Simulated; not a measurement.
`[SiH3][Sb]([SiH3])[Cl]`. The species carries charge 0 and has multiplicity 1. Sb takes the def2 core potential.

```xyz
10

Si   -0.663    0.726    1.558
Sb   -1.455    0.072   -0.807
Si    1.000   -0.259   -1.526
Cl   -1.718   -2.218   -0.218
H    -1.822    0.685    2.485
H     0.397   -0.200    2.030
H    -0.132    2.116    1.500
H     1.754   -1.001   -0.485
H     1.032   -1.007   -2.808
H     1.607    1.085   -1.729
```

Q: List the harmonic frequencies (cm⁻¹, unscaled) at PBE0-D4/def2-TZVP. (Best estimate.)

A: The calculation gave: 68, 72, 84, 98, 119, 302, 304, 350, 463, 489, 495, 536, 831, 869, 925, 929, 935, 939, 2208, 2211, 2232, 2233, 2240, 2245.

Q: Is this a minimum?

A: Yes, all 24 modes are real.

Q: Give the ideal-gas thermochemistry at 298.15 K and 1 bar (rigid rotor, harmonic oscillator; point group Cs, symmetry number 1).

A: Zero-point energy 132.6 kJ/mol; H(298) − E = 158.9 kJ/mol; entropy 407.9 J/(mol·K), of which translation 176.1, rotation 122.2, vibration 109.7; G(298) − E = 37.3 kJ/mol. Modes under 100 cm⁻¹ are hindered rotations or soft bends, so the harmonic entropy is rough.

Q: And at 400, 500, 600, 800 and 1000 K?

A: 
```json
{"T (K)": "400", "H − E (kJ/mol)": "172.9", "S (J/mol/K)": "448.2", "G − E (kJ/mol)": "-6.4"}
{"T (K)": "500", "H − E (kJ/mol)": "188.1", "S (J/mol/K)": "482.2", "G − E (kJ/mol)": "-52.9"}
{"T (K)": "600", "H − E (kJ/mol)": "204.5", "S (J/mol/K)": "512.0", "G − E (kJ/mol)": "-102.7"}
{"T (K)": "800", "H − E (kJ/mol)": "240.1", "S (J/mol/K)": "563.0", "G − E (kJ/mol)": "-210.4"}
{"T (K)": "1000", "H − E (kJ/mol)": "278.4", "S (J/mol/K)": "605.8", "G − E (kJ/mol)": "-327.4"}
```

Wall times of runs on this molecule (10 atoms): PBE0-D4/def2-TZVP relaxation, 38 s; PBE0-D4/def2-TZVP vibrational analysis, 3.7 min. They ran on 4 threads of Arm Neoverse V1. The hosts were shared, and the program was a development build.
